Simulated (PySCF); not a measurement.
# Identify the compound

An unknown has the formula C5H9FSi. Its calculated NMR data are:

1H NMR (600 MHz, computed): δ 5.64 (m, 2H), 3.96 (t, 3H), 2.39 (q, 2H), 1.03 (s, 2H).

13C{1H} NMR (computed): δ 129.3 (C), 110.5 (C), 76.9 (CH2), 12.0 (CH2), 10.7 (CH2).

[PySCF: geometry: GFN2-xTB; GIAO PBE0/pcSseg-1 shieldings; rapidly exchanging positions averaged; no solvent model; no relativistic terms; one conformer]

Referencing at the same level of theory: 1H (31.72 ppm) and 13C (186.93 ppm) against TMS.

**Question.** Which of these isomers gave the spectra?
A. C/C=C1\[SiH2]C[C@H]1F
B. FCC1=C(C[SiH3])C1
C. C=C/C=C(/C)[SiH2]F

**Answer.** B. 

Rings plus π bonds: 2 (1 ring in the answer). 5 carbon signals for 5 carbons: no two carbons are equivalent. Carbon types of the structure: 2 × C, 3 × CH2, leaving 3 H on heteroatoms. δC 129.3, 110.5: fully substituted alkene carbon; the olefinic region. δC 76.9: allylic sp3 CH2 bonded to F; deshielded by the electronegative neighbour. δC 10.7: three-membered-ring carbon; carbons of three-membered rings are unusually shielded. δH 2.39: hydrogen on an allylic sp3 CH2 bonded to Si; allylic position. δH 1.03: hydrogen on a three-membered-ring carbon; cyclopropane-type protons are shielded by the ring.

The others: C=C/C=C(/C)[SiH2]F would give 6 signals for carbon-bound and other non-exchanging H, not 4; C/C=C1\[SiH2]C[C@H]1F would give 7 signals for carbon-bound and other non-exchanging H, not 4.

Splittings by 19F in the carbon and heteronuclear signals aren't shown, as no couplings were computed. Shifts are as computed. Against solution values, carbons near 30 ppm lie about +3 ppm off and those near 130 ppm about +5 ppm. Of 1309 compounds with measured shifts, 239 miss one by over three times the rms of a fit or turn the order of signals round; such compounds aren't used in these exercises. No couplings were computed; multiplicities are counted from neighbouring protons, with m where these are inequivalent, close in shift, in a saturated or five-membered ring or joined by F or P, and br s for small geminal =CH2 splittings.

Time and hardware: 3 timed runs behind this (PBE0/pcSseg-1 NMR shielding; inputs of 16 atoms) took 28 to 57 s of wall time each, on one thread of Arm Neoverse N1 or Arm Neoverse V2. The hosts were shared with other jobs, which can slow a run.
